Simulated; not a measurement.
Species: the antimony ion Sb2+. Configuration: [Kr] 4d9 5s2 5p1 6s1 (not the ground configuration).

Calculated with a radial shooting solver on a logarithmic mesh with Libxc functionals: Dirac Kohn-Sham, Wu-Cohen GGA, spin-unpolarised, spherical densities, finite nucleus; open shells fill j = l - 1/2 first; Fermi nuclear charge, rms radius 4.6802 fm.

Energy parts (hartree):
part                        energy
total                  -6479.99764
kinetic                 6837.86990
electron-nucleus      -15682.75484
Hartree                 2533.56179
exchange-correlation    -168.67448

Orbitals (lengths in bohr, moments of r in powers of bohr):
orbital  occ.  eigenvalue (hartree)      <r>
1s1/2       2             -1113.912  0.02843
2s1/2       2             -170.4624   0.1222
2p1/2       2             -159.5874   0.1033
2p3/2       4             -150.3323   0.1087
3s1/2       2             -34.35359   0.3303
3p1/2       2             -29.90403   0.3209
3p3/2       4             -28.19590   0.3322
3d3/2       4             -20.32650   0.3033
3d5/2       6             -19.97137   0.3069
4s1/2       2              -6.58094   0.7867
4p1/2       2              -5.06680   0.8259
4p3/2       4              -4.74437   0.8541
4d3/2       4              -2.33109   0.9922
4d5/2       5              -2.28262    1.004
5s1/2       2              -1.29945    1.974
5p1/2       1              -0.94128    2.259
5p3/2       0              -0.90051    2.334
5d3/2       0              -0.45247    3.415
5d5/2       0              -0.44868    3.444
6s1/2       1              -0.44462    4.455
6p1/2       0              -0.34943    5.077
6p3/2       0              -0.34017    5.181

The highest occupied level is 6s1/2 at -12.099 eV. The configuration is held as typed, so some empty levels lie below it. The density falls to 0.001 e/bohr^3 at r = 4.89 bohr.

The run behind this needed 0.16 s on one thread (processor not recorded).
